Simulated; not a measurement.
`B[SiH2]SC#N` + H₂ → `N#CS[SiH3]` + BH₃ at 700 K and 1 bar (hydrogenolysis of the Si–B bond).

Gas-phase electronic energies from the program, PBE0-D4/def2-TZVP geometries. CBS: MP2 limit from def2 TZ/QZ plus the TZ coupled-cluster correction, frozen cores. This one scheme is used for every species. One conformer a species, not always the lowest. Close contacts that the SMILES don't draw, and that count in the energies: S···B 2.08 Å in `B[SiH2]SC#N`.

| species | CCSD(T)/CBS energy (Eh) | H − E (kJ/mol) | S (J/(mol·K)) |
| --- | --- | --- | --- |
| `B[SiH2]SC#N` | -806.76398 | 202.3 | 451.9 |
| H₂ | -1.17544 | 46.8 | 155.3 |
| `N#CS[SiH3]` | -781.39734 | 151.5 | 404.1 |
| BH₃ | -26.55200 | 96.5 | 225.0 |

H − E and S are ideal-gas, rigid-rotor, harmonic terms from PBE0-D4/def2-TZVP, for one conformer and one mirror image of each species. For small species the MP2-based limit differs from directly extrapolated CCSD(T) by up to some mEh (0.8 for H₂); such offsets cancel only in part. 1 Eh = 2625.50 kJ/mol, R = 8.31446 J/(mol·K).

Problem. By hand: ΔE, ΔH, ΔS and ΔG.

Solution. ΔE = (-781.39734) + (-26.55200) − (-806.76398) − (-1.17544) = -0.00992 Eh = -26.0 kJ/mol. Δ(H − E) = 151.5 + 96.5 − 202.3 − 46.8 = -1.1, so ΔH = -27.1 kJ/mol. ΔS = 404.1 + 225.0 − 451.9 − 155.3 = 21.9 J/(mol·K). ΔG = -27.1 − 700 × (21.9)/1000 = -42.4 kJ/mol.

Problem. By hand: the equilibrium constant, and the temperature at which ΔG would vanish if ΔH and ΔS stayed fixed.

Solution. log₁₀ K = −ΔG/(RT ln 10) = 3.2. ΔH and −TΔS have one sign here, so there is no such temperature.

TΔS isn't small against ΔH here. A doubt of 5 kJ/mol in ΔE shifts log₁₀ K by 0.4 here. Other conformers and mirror images would add mixing entropy, several J/(mol·K) or more a flexible species. These are equilibria of isolated gas molecules and say nothing of rates. Largest T1 diagnostic: 0.015 (customary marks: 0.02 for closed shells, 0.045 for open ones).

Wall-clock times of runs on species here (2 to 9 atoms): PBE0-D4/def2-TZVP relaxation (4 runs), 0.15 to 55 s each; PBE0-D4/def2-TZVP vibrational analysis (4 runs), 0.15 s to 3.3 min each. They ran on 2 threads of Arm Neoverse V1 or Intel Xeon Platinum 8488C (where recorded). Some hosts were shared, and the program was a development build.
